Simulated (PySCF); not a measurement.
## Why did this PySCF run fail?

```python
from pyscf import gto, dft

mol = gto.M(
    atom='Ta 0 0 0; F 1.4769 0.0014 1.0473; F 0.0018 1.4765 -1.0479; F -1.4797 0.0022 1.0434; F 0.001 -1.4801 -1.0428',
    basis='crenbl',
    ecp={'Ta': 'crenbl', 'F': 'crenbl'},
    charge=1,
    spin=0,
    verbose=4,
)
mf = dft.RKS(mol, xc='bhandhlyp')
mf = mf.density_fit(auxbasis='cc-pvdz-jkfit')
mf.level_shift = 0.3
mf.kernel()
mf.dip_moment()
print('orbital energies (hartree):', mf.mo_energy[..., max(0, mol.nelec[1]-3):mol.nelec[0]+3].round(4))
```

```bash
$ OMP_NUM_THREADS=1 python input.py
```

The log, shortened:

```
[earlier lines left out]
level_shift factor = 0.3
DIIS = <class 'pyscf.scf.diis.CDIIS'>
SCF conv_tol = 1e-09
SCF max_cycles = 50
XC functionals = bhandhlyp
    Defined through Gaussian implementation.

grids dens level: 3
Initial guess from minao.
tot grids = 81056
******** <class 'pyscf.df.df.DF'> ********
auxbasis = cc-pvdz-jkfit

Some elements are not found in the specified auxiliary basis set cc-pvdz-jkfit.
To proceed, you can generate even-tempered Gaussian (ETB) functions for the missing elements.
Three routines are available for this system:
1. PySCF's built-in basis generation function
    mf.with_df.auxbasis = pyscf.df.make_auxbasis(mol)
2. ORCA recommended AutoAux ETB
    mf.with_df.auxbasis = pyscf.df.autoaux(mol)
3. Gaussian package recommended ETB
    mf.with_df.auxbasis = pyscf.df.autoabs(mol)

pyscf.lib.exceptions.BasisNotFoundError: Basis set not found for Ta

During handling of the above exception, another exception occurred:

KeyError: 'Basis set cc-pvdz-jkfit does not exist'

During handling of the above exception, another exception occurred:

pyscf.lib.exceptions.BasisNotFoundError: Basis set not found for Ta in cc-pvdz-jkfit
```

Question: Which setting is at fault, why, and what does a mended input give?

Answer: The density fitting (cc-pvdz-jkfit): this auxiliary basis does not cover every element. With this edit
```diff
- mf = mf.density_fit(auxbasis='cc-pvdz-jkfit')
```
the run finishes: E(SCF) = -154.241684 Eh, 12 cycles.

The dipole of an ion depends on the origin.
